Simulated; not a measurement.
Reactions of `C[SiH2][NH][SnH3]`.

Program: an electronic-structure code. Geometries: PBE0-D4/def2-TZVP. ΔE: electronic, gas phase. CCSD(T)/CBS adds triple-zeta CCSD(T) − MP2 to the extrapolated MP2 energy (def2 sets, frozen cores). This one scheme is used for every species, atoms too. DFT in def2-TZVPP. B3LYP here is the variant with VWN-RPA as its local correlation; programs differ in this. Open shells (•) are unrestricted, without spin–orbit coupling. Spin–orbit coupling would lower the free atoms: a little for C, Si; strongly for Sn. def2 core potentials past Kr. For Ge, Sn, W outer-core shells are correlated without core-valence functions, so the limit isn't a true one: a few kJ/mol of doubt a bond, and 10 to 20 or more in all where bonds break to atoms. Scalar relativity is left out up to krypton. One conformer a species, not always the lowest.

```
                                                                                          reaction  MP2/CBS(def2) (kJ/mol)  r2SCAN-D4 (kJ/mol)  B3LYP-D4 (kJ/mol)  ωB97X-V (kJ/mol)
                                         `C[SiH2][NH][SnH3]` + `CBO` → `[OH][SnH3]` + `CBN[SiH2]C`                       2                  -3                 -3                -1
                                                  `C[SiH2][NH][SnH3]` → C• + 9 H• + N• + Si• + Sn•                    4058                4047               4066              4099
                           `C[SiH2][NH][SnH3]` + `[OH][GeH3]` → `C[SiH2][O][GeH3]` + `[NH2][SnH3]`                     -43                 -49                -49               -48
                                             `C[SiH2][NH][SnH3]` + H₂O → `[OH][SnH3]` + `C[SiH2]N`                      -1                 -14                -12               -13
        `C[SiH2][NH][SnH3]` + `[NH2][GeH2][CH]=O` → `[SiH3][NH][SnH3]` + `[CH3][GeH]([NH2])[CH]=O`                       6                  10                  9                 8
         `C[SiH2][NH][SnH3]` + `[F][Al]([SiH3])[Cl]` → `C[SiH2][Al]([F])[Cl]` + `[SiH3][NH][SnH3]`                       9                   9                  8                 8
                      `C[SiH2][NH][SnH3]` + `BN[SiH](C)C` → `BN([SiH2]C)[SiH](C)C` + `[NH2][SnH3]`                      14                  14                 13                14
                                  `C[SiH2][NH][SnH3]` + `O[SiH3]` → `[SiH3][O][SnH3]` + `C[SiH2]N`                     -26                 -32                -32               -32
`C[SiH2][NH][SnH3]` + `[NH2][W](=[O])([OH])=[S]` → `C[O][W]([NH2])(=[O])=[S]` + `[SiH3][NH][SnH3]`                      94                  90                 82                84
                                                    `C[SiH2][NH][SnH3]` → `[NH2][SnH2][CH2][SiH3]`                      65                  70                 72                71
```

(1) Give the CCSD(T)/CBS values in the same order. (Estimate.)

Largest T1 diagnostic: 0.022, for `[NH2][W](=[O])([OH])=[S]`.

Answers

(1) The calculation gave: 1, 4086, -45, -3, 7, 9, 15, -28, 90, 66 kJ/mol.

Wall times of runs on species here (3 to 21 atoms): PBE0-D4/def2-TZVPP single point (21 runs), 0.2 to 9 s each on 2 to 4 threads, plus one NVIDIA H100 GPU for 2 of the runs; B3LYP-D4/def2-TZVPP single point (21 runs), 0.25 to 13 s each on 2 to 4 threads, plus one NVIDIA H100 GPU for 2 of the runs; r2SCAN-D4/def2-TZVPP single point (21 runs), 0.45 to 11 s each on 2 to 4 threads, plus one NVIDIA H100 GPU for 2 of the runs; PBE0-D4/def2-TZVP relaxation (21 runs), 0.8 s to 5.6 min each on 2 to 4 threads, plus one NVIDIA H100 GPU for 2 of the runs; CCSD(T)/def2-TZVPP single point (21 runs), 0.3 s to 13 min each on 2 to 4 threads, plus one NVIDIA H100 GPU for 2 of the runs; PBE0-D4/def2-TZVP vibrational analysis (15 runs), 0.8 s to 3.6 min each on 2 to 4 threads, plus one NVIDIA H100 GPU for one of the runs. They ran on various AMD EPYC, Arm Neoverse and Intel Xeon processors (where recorded). Some hosts and some GPUs were shared with other jobs. The program was a development build.
